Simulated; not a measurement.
Input:

Input:
```yaml
crystal:
  periodic: [false, false, false]
  atoms:
    - {symbol: Mg, position_ang: [-0.68723302, -0.39657879, -0.55185533]}
    - {symbol: C, position_ang: [0.82702117, 0.47724577, 0.66410668]}
    - {symbol: H, position_ang: [1.35091169, -0.29807269, 1.22862997]}
    - {symbol: H, position_ang: [0.38288599, 1.18534381, 1.36810077]}
    - {symbol: H, position_ang: [1.55087151, 1.00819971, 0.04089311]}
basis:
  gaussian:
    orbitals: STO-3G
magnetization: {spin_polarized: true, initial_magnetization: 1}
correlation: {method: fci, electrons: outside_noble_gas}
```

What final total energy does it print?

-236.26130 Eh (FCI/STO-3G). The basis has 17 functions.
